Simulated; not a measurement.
Program: an electronic-structure code.

input.yaml

```yaml
crystal:
  periodic: [false, false, false]
  atoms:
    - { symbol: Zn, position_ang: [-0.153903, -0.474045, 0.298097] }
    - { symbol: F, position_ang: [-0.848371, -2.137111, 0.006249] }
    - { symbol: C, position_ang: [0.356802, 1.12975, 1.255295] }
    - { symbol: H, position_ang: [-0.361329, -1.652644, -1.559325] }
    - { symbol: O, position_ang: [0.096079, -0.826573, -1.852805] }
    - { symbol: H, position_ang: [-0.338728, 1.336993, 2.082944] }
    - { symbol: H, position_ang: [0.364722, 2.004004, 0.586143] }
    - { symbol: H, position_ang: [1.36638, 1.02609, 1.683283] }
    - { symbol: H, position_ang: [-0.481553, -0.406463, -2.499783] }
basis:
  gaussian: { orbitals: def2-SVP }
hamiltonian:
  xc: pbe0
  dispersion: d4
neb:
  order_check: false
  images: 2
  f_tol: 0.03
  max_iterations: 8
  climbing: true
  final_atoms:
    - { symbol: Zn, position_ang: [-0.04676735, -0.49786802, 0.28989731] }
    - { symbol: F, position_ang: [-0.55093655, -2.22843645, 0.00747035] }
    - { symbol: C, position_ang: [0.37520677, 1.12730414, 1.2556719] }
    - { symbol: H, position_ang: [-0.35246719, -1.63624658, -1.58424696] }
    - { symbol: O, position_ang: [-0.05360835, -0.74441024, -1.88863349] }
    - { symbol: H, position_ang: [-0.50995749, 1.51846427, 1.78115179] }
    - { symbol: H, position_ang: [0.74036185, 1.90917923, 0.57227125] }
    - { symbol: H, position_ang: [1.15624276, 0.94236323, 2.00935988] }
    - { symbol: H, position_ang: [-0.75797546, -0.39034858, -2.44284403] }
  initial_path: idpp
  relax_end_points: true
```

Command:

```bash
$ dft run input.yaml --threads 2 --pin off --max-ram 3072MiB --backend cpu --events-out ev --progress --plain --runs-dir out
```

Q: What happens when this is run?

A: The program refused the input.

```
Error: invalid value for `basis.gaussian`: such a run doesn't read neb.relax_end_points; remove what it names
```

Time and hardware: the PBE0-D4/def2-SVP path search behind this (9 atoms in its input) lasted 0.03 s of wall time on 2 threads of Intel Xeon Platinum 8488C (Sapphire Rapids). The host was shared, and the program was a development build.
